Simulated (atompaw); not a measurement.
## Cutoff test, Pa (Z = 91), PAW (atompaw)

```
Element                 : protactinium (Pa)
Generator               : atompaw 4.2.0.5
Type                    : PAW
Functional              : PBEsol
Relativity              : scalar-relativistic
Frozen core             : [Xe] 4f14 5d10
Valence charge          : 13
Reference configuration : 5f2 6s2 6p6 6d1 7s2 7p0
Partial waves           : 6s (bound); 7s (bound); 6p (bound); 7p (bound, empty); 6d (bound); 6d channel at 1.15 Ry; 5f (bound); 5f channel at 0.85 Ry
Local potential         : bessel scheme, radius 2.85 bohr
Core correction         : smooth core density matched at 1.95 bohr
Augmentation charge     : sinc compensation charge, radius 2.60 bohr; PAW radius 3.00 bohr; waves and projectors: bloechl
```

The pseudo-atom Hamiltonian at the reference potential is diagonalised in spherical Bessel functions j_l(qr) that vanish at 20 bohr, with q² up to the cutoff. All-electron valence levels (Ry): 6s -3.3612, 7s -0.3083, 6p -1.6475, 7p -0.0839, 6d -0.1754, 5f -0.1744.

Question: How do the lowest levels (Ry) of each channel move with the cutoff, and are there ghosts?

Answer:

```tsv
cutoff (Ry)	s #1	s #2	p #1	p #2	p #3	d #1	d #2	f #1	f #2	Σ f·Δε (mRy)
8	-3.3256	-0.3072	-1.5985	-0.0790	0.0521	-0.1694	0.0507	0.0639	0.1018	850.1
10	-3.3498	-0.3081	-1.6287	-0.0821	0.0511	-0.1735	0.0503	-0.0288	0.0964	429.0
15	-3.3603	-0.3083	-1.6465	-0.0838	0.0505	-0.1752	0.0502	-0.1401	0.0954	76.4
18	-3.3611	-0.3083	-1.6473	-0.0838	0.0505	-0.1754	0.0502	-0.1564	0.0953	37.8
25	-3.3612	-0.3083	-1.6475	-0.0838	0.0505	-0.1754	0.0502	-0.1719	0.0951	4.9
30	-3.3612	-0.3083	-1.6475	-0.0838	0.0505	-0.1754	0.0502	-0.1738	0.0951	1.1
40	-3.3612	-0.3083	-1.6475	-0.0838	0.0505	-0.1754	0.0502	-0.1743	0.0951	0.0
45	-3.3612	-0.3083	-1.6475	-0.0838	0.0505	-0.1754	0.0502	-0.1744	0.0951	0.0
400	-3.3612	-0.3083	-1.6475	-0.0838	0.0505	-0.1754	0.0502	-0.1744	0.0951	0.0
```

Result: no extra level below or beside the all-electron valence levels (s, p, d, f tested); 10 mRy is reached at 25 Ry and 1 mRy at 35 Ry.

The atompaw run behind this needed 24 s on one thread (processor not recorded).
